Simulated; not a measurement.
Dynamic dipole polarisability and lines of the protactinium ion Pa5+, [Rn]. Calculated with a radial shooting solver on a logarithmic mesh with Libxc functionals: scalar-relativistic Kohn-Sham, LB94 model potential, spin-unpolarised, spherical densities, finite nucleus; Fermi nuclear charge, rms radius of each element as measured or else 0.836 A^(1/3) + 0.57 fm. Time-dependent linear response with the Hartree and adiabatic LDA kernel, continuum included through the Sternheimer equations, no spin-orbit coupling, so fine structure and intercombination lines are absent. Lines are the poles of the dipole polarisability below minus the highest occupied eigenvalue, found on a grid refined at the orbital gaps; the lowest seven at most are given, and weak or close lines can be missed. The first line takes the name of the lowest orbital gap if no other gap lies below it; otherwise a line is named after a gap within 0.6 % of it, if that gap stands alone.

photon energy (eV),alpha (bohr^3)
0,6.160
3.811,6.237
8.893,6.605
13.975,7.409
19.056,9.065
24.138,13.13
29.219,33.64
34.301,-33.75
39.383,-8.683
44.464,-3.869
49.546,0.9388
54.628,-2.446
59.709,2.283
64.791,0.2548
69.873,-0.2375
74.954,-0.002269

Lines (eV, oscillator strength): 32.073 (38.66 nm, unassigned), f = 6.74; 50.349 (24.62 nm, unassigned), f = 0.182; 50.934 (24.34 nm, unassigned), f = 0.353; 59.784 (20.74 nm, unassigned), f = 0.0212; 65.111 (19.04 nm, 6p-9d), f = 0.0473; 66.241 (18.72 nm, unassigned), f = 0.00519; 68.230 (18.17 nm, unassigned), f = 0.0261. Higher lines, where found, are left out when the end of the mesh affects them. Those listed give 82 % of the static polarisability (sum of f/w^2). Orbital energy gaps for comparison: 6p-6d 26.560 eV; 6p-7s 30.810 eV; 6p-7d 49.688 eV; 6p-8s 50.853 eV; 6p-8d 59.576 eV.

The run behind this took 18 s (wall time) on one thread (processor not recorded).
